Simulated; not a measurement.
A geometry optimisation was started from the structure below. [SbCl4]+ (intended: SMILES [Cl][Sb+]([Cl])([Cl])[Cl]), positions of Sb1 and Cl3 exchanged.

```xyz
5

Sb     0.6241     0.4981     2.1533
Cl     1.8406    -0.6254    -1.2196
Cl     0.0080    -0.0027    -0.0002
Cl    -0.9551     1.8471    -0.9604
Cl    -1.5177    -1.7172     0.0269
```
Charge +1, spin multiplicity 1.

Question: What does the optimisation end at, by B3LYP (VWN5)/def2-TZVP with def2 ECPs, restricted as run?

Answer: After 47 energy evaluations the energy has fallen by 8.21 eV and it rearranges. Against the start: No longer counted as bonds: Cl2–Cl3 (2.29 → 3.60 Å), Cl3–Cl5 (2.30 → 3.81 Å). Newly counted as bonds: Sb1–Cl2 (3.76 → 2.30 Å), Sb1–Cl5 (3.74 → 2.30 Å). The end point (C1): very flat minimum (lowest mode 20 cm⁻¹; its symmetry is not resolved).

Final geometry:
```xyz
5

Sb     0.5643    -0.2103     1.1484
Cl     2.1820    -1.4441     0.0760
Cl    -0.0051     1.0438    -1.3268
Cl    -1.5421     2.2872    -0.9590
Cl    -1.1992    -1.6767     1.0614
```

Another start of this set ends 0.93 eV lower at this level (the intended structure, SMILES [Cl][Sb+]([Cl])([Cl])[Cl]; Td). Bonds are judged by distance (1.2 times the sum of covalent radii, 1.32 for bridging hydrogen, 1.5 where pieces are held stiffly; atoms across a flat four-ring of two O, N, S or halogen bridges, and doubly bridged s-block atoms, are not joined).
